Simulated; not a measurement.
Reactions of BH5NSb (`N[BH][SbH2]`).

Gas-phase electronic energies from the program, PBE0-D4/def2-TZVP geometries. CCSD(T)/CBS adds triple-zeta CCSD(T) − MP2 to the extrapolated MP2 energy (def2 sets, frozen cores). This one scheme is used for every species. Elements past krypton have def2 core potentials. For Br, Sb, Sc outer-core shells are correlated without core-valence functions, which leaves a few kJ/mol of doubt a bond. Scalar relativity is left out up to krypton. One conformer a species, not always the lowest.

Task: Order these by ΔE at CCSD(T)/CBS, lowest first. (Estimate.)
A. `N[BH][SbH2]` + `[OH][Sc]([Cl])[Cl]` → `O[BH][SbH2]` + `[NH2][Sc]([Cl])[Cl]`
B. `N[BH][SbH2]` + `CNC` → `C[N](C)[SbH2]` + `BN`
C. `N[BH][SbH2]` + `C=CC` → `C/C=C\BN` + `[SbH3]`
D. `N[BH][SbH2]` + `OPS` → `NBPS` + `[OH][SbH2]`
E. `N[BH][SbH2]` + `O[SiH2]F` → `NBO[SiH2]F` + `[SbH3]`
F. `N[BH][SbH2]` + `[SiH3]CS` → `SC[SiH2][SbH2]` + `BN`
G. `N[BH][SbH2]` + HBr → `NBBr` + `[SbH3]`

Result: E (-107.9 kJ/mol), G (-74.3 kJ/mol), F (-32.6 kJ/mol), C (-4.4 kJ/mol), D (+20.4 kJ/mol), B (+35.1 kJ/mol), A (+74.1 kJ/mol).

Largest T1 diagnostic: 0.015, for `O[BH][SbH2]`.

Wall-clock times of runs on species here (2 to 13 atoms): PBE0-D4/def2-TZVP relaxation (19 runs), 1.9 to 36 s each; PBE0-D4/def2-TZVP vibrational analysis (17 runs), 3.5 s to 3.4 min each. They ran on 2 to 4 threads of various AMD EPYC, Arm Neoverse and Intel Xeon processors (where recorded). Some hosts were shared, and the program was a development build.
